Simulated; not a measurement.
Two isomers of CH8FNSi2: A = `C[SiH2]N[SiH2]F`, B = `CN([SiH3])[SiH2]F`.

Gas-phase electronic energies from the program, PBE0-D4/def2-TZVP geometries. CBS: MP2 limit from def2 TZ/QZ plus the TZ coupled-cluster correction, frozen cores. DFT in def2-TZVPP. B3LYP here is the variant with VWN-RPA as its local correlation; programs differ in this. Each species was taken in one conformer, which may not be the lowest.

Problem. Which is lower in electronic energy at CCSD(T)/CBS, and by how much? (Estimate.)

Solution. The program gave: A, by 89.3 kJ/mol.

Problem. Give E(B) − E(A) in kJ/mol with CCSD/def2-TZVPP, MP2/def2-TZVPP, ωB97M-V, PBE-D4, PBE0-D4, HF/def2-TZVPP, B3LYP. (Best estimate.)

Solution. The program gave: CCSD/def2-TZVPP 87.0, MP2/def2-TZVPP 89.1, ωB97M-V 89.9, PBE-D4 86.5, PBE0-D4 88.6, HF/def2-TZVPP 87.9, B3LYP 89.3. None reverses the order clearly.

Largest T1 diagnostic: 0.011.

The D4 term adds −3.8 kJ/mol with B3LYP and −1.9 kJ/mol with PBE0; it sums over pairs of atoms, weighted by their polarisabilities, and B3LYP, whose exchange is more repulsive, gets the larger term.

Wall times of runs on species here (13 atoms): PBE-D4/def2-TZVPP single point (2 runs), 2.1 to 3.3 s each; CCSD(T)/def2-TZVPP single point (2 runs), 2.1 to 4.8 min each. They ran on 4 threads of Arm Neoverse V1 or Intel Xeon Platinum 8581C. The hosts were shared with other jobs. The program was a development build.
